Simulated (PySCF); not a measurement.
## How methods differ on the excitation energy of Np⁺

Np⁺ [Rn] 5f4 6d1 7s1 (high-spin determinant) → Np⁺ [Rn] 5f3 6d1 7s2 (high-spin determinant), as a difference of total energies. All numbers are calculated (PySCF 2.14, scalar relativity by spin-free X2C-1e, in cc-pVDZ-X2C (9s8p6d4f1g, 100 functions)). Correlated levels: valence: [Xe] 4f14 5d10 frozen. The calculations carry no spin-orbit coupling.

| method | excitation energy (cm⁻¹) |
| --- | --- |
| UHF | 25898 |
| MP2 (valence) | 26107 |
| SCS-MP2 (valence) | 22504 |
| CCSD (valence) | 24436 |
| CCSD(T) (valence) | 23154 |

A first-order spin-orbit estimate (lowest level to lowest level, LS coupling) adds -0.165 eV.

One determinant can mix LS terms or lose the atom's symmetry, so its energy needn't be that of a pure term.
